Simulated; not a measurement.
Neutral tennessine, 117 electrons, occupied as [Rn] 5f14 6d10 7s2 7p5 (a chosen configuration; the ground configuration is not known). All-electron calculation, Dirac Kohn-Sham, revPBE, spin-unpolarised, spherical densities, finite nucleus; open shells are shared between the two j in proportion to 2j + 1; Fermi nuclear charge, rms radius 6.13 fm (estimated from 0.836 A^(1/3) + 0.57 fm). Program: a radial shooting solver on a logarithmic mesh with Libxc functionals.

X-ray form factor f0, the Fourier transform of the density (f0(0) = 117):

sin(theta)/lambda (1/angstrom)  f0 (electrons)
0.05                                   115.273
0.1                                    110.944
0.15                                   105.508
0.2                                     99.900
0.25                                    94.486
0.3                                     89.385
0.4                                     80.227
0.5                                     72.417
0.6                                     65.769
0.8                                     55.160
1                                       47.211
1.25                                    39.941
1.5                                     34.635
2                                       26.856

Timing: the run behind this needed 0.27 s (wall time) on one thread (processor not recorded).
